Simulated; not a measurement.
The numbers below are computed, except where a source is named.
All-electron atom: Ac in [Rn] 6d1 7s2.

Code: a radial shooting solver on a logarithmic mesh with Libxc functionals. Model: scalar-relativistic Kohn-Sham, LDA (Slater exchange, Perdew-Wang correlation), spin-polarised, spherical densities, finite nucleus; open shells are filled with parallel spins first (spin-orbit coupling, left out, can overturn this in heavy ions); Fermi nuclear charge, rms radius 5.6697 fm; hard spherical wall at 7 bohr.

Energy parts (eV):
| part | energy |
|---|---|
| total | -698744.80 |
| kinetic | 809995.87 |
| electron-nucleus | -1759307.46 |
| Hartree | 262316.54 |
| exchange-correlation | -11749.75 |

Orbitals (lengths in bohr, moments of r in powers of bohr; r(max) is where P^2 peaks; r(90%) holds 90 % of the orbital's charge):
orbital  occ.  eigenvalue (eV)  r(90%)    r(max)      <r>      <r^2>
1s down     1        -106907.6  0.0265  0.008625  0.01434  0.0002876
1s up       1        -106907.6  0.0265  0.008625  0.01434  0.0002876
2s up       1        -19738.50  0.0940   0.05084  0.06025   0.004316
2s down     1        -19738.49  0.0940   0.05084  0.06025   0.004316
2p up       3        -16593.02  0.0910   0.04304  0.05564   0.003793
2p down     3        -16593.01  0.0910   0.04304  0.05564   0.003793
3s up       1        -4920.788   0.228    0.1437   0.1554    0.02765
3s down     1        -4920.782   0.228    0.1437   0.1554    0.02765
3p up       3        -4039.446   0.238    0.1455   0.1588    0.02928
3p down     3        -4039.440   0.238    0.1455   0.1588    0.02928
3d up       5        -3231.547   0.223    0.1187   0.1443    0.02432
3d down     5        -3231.539   0.223    0.1187   0.1443    0.02432
4s up       1        -1220.374   0.484    0.3205   0.3380     0.1289
4s down     1        -1220.364   0.484    0.3205   0.3380     0.1289
4p up       3        -931.8790   0.524    0.3410   0.3628     0.1494
4p down     3        -931.8691   0.524    0.3410   0.3628     0.1494
4d up       5        -627.2766   0.559    0.3447   0.3775     0.1641
4d down     5        -627.2652   0.559    0.3447   0.3775     0.1641
4f up       7        -299.3272   0.590    0.3016   0.3788     0.1688
4f down     7        -299.3149   0.590    0.3016   0.3788     0.1688
5s up       1        -260.7981    1.01    0.6736   0.7139     0.5698
5s down     1        -260.7659    1.01    0.6736   0.7139     0.5698
5p up       3        -173.3909    1.15    0.7482   0.8046     0.7268
5p down     3        -173.3592    1.15    0.7482   0.8046     0.7268
5d up       5         -78.4741    1.41    0.8574   0.9614      1.051
5d down     5         -78.4388    1.41    0.8574   0.9612      1.051
6s up       1         -39.1803    2.28     1.461    1.601      2.867
6s down     1         -39.0187    2.27     1.459    1.598      2.854
6p up       3         -18.8166    2.88     1.751    1.989      4.460
6p down     3         -18.5326    2.87     1.747    1.981      4.428
7s up       1          -2.6289    5.19     3.632    3.778      15.52
7s down     1          -2.2621    5.21     3.650    3.796      15.66
6d up       1          -1.0688    4.70     2.682    3.172      11.30
6d down     0          -0.6634    4.73     2.675    3.183      11.39
7p up       0           1.7657    5.59     4.360    4.206      19.14
7p down     0           2.0504    5.60     4.380    4.224      19.28
7d up       0           9.5548    5.90     5.165    4.167      19.94
7d down     0           9.7884    5.91     5.176    4.162      19.92

The highest occupied level is 6d up at -1.069 eV. The pressure on the wall is 2.95 GPa. The spin density at the nucleus is -2.428 e/bohr^3 (1s -0.015, 2s -0.157, 3s -0.017, 4s 0.080, 5s -0.089, 6s -5.609, 7s 3.379).

Time and hardware: the calculation behind this took 0.24 s (wall time) on one thread (processor not recorded).
